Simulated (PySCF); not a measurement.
CN (SMILES [C]#N), doublet (typed; the unrestricted solution is spin-contaminated), geometry from GFN2-xTB.

PySCF was given this input:
```python
from pyscf import gto, scf, mp

mol = gto.Mole()
mol.atom = '''
    C    -0.000000   -0.000000   -0.611549
    N     0.000000    0.000000    0.524185
'''
mol.basis = 'cc-pvtz'
mol.charge = 0
mol.spin = 1
mol.verbose = 3
mol.build()

mf = scf.UHF(mol)
mf.kernel()

pt = mp.MP2(mf)
pt.kernel()
print('E(MP2) = %.10f' % pt.e_tot)
```

Task: What does this run give for the SCF-reference Mulliken (on the basis functions themselves) charges in atom order, nuclear repulsion energy, SCF-reference <S^2>, total energy, number of basis functions, SCF-reference dipole moment?

Result: 
```yaml
SCF-reference Mulliken (on the basis functions themselves) charges in atom order: C1 0.04, N2 -0.04
nuclear_repulsion_energy: 19.5692 Eh
SCF-reference <S^2>: 1.027
total_energy: -185.081739 Ry
number_of_basis_functions: 60
SCF-reference dipole moment: 2.21 D
```

These values belong to the state on which the SCF converged, which isn't shown to be the lowest.
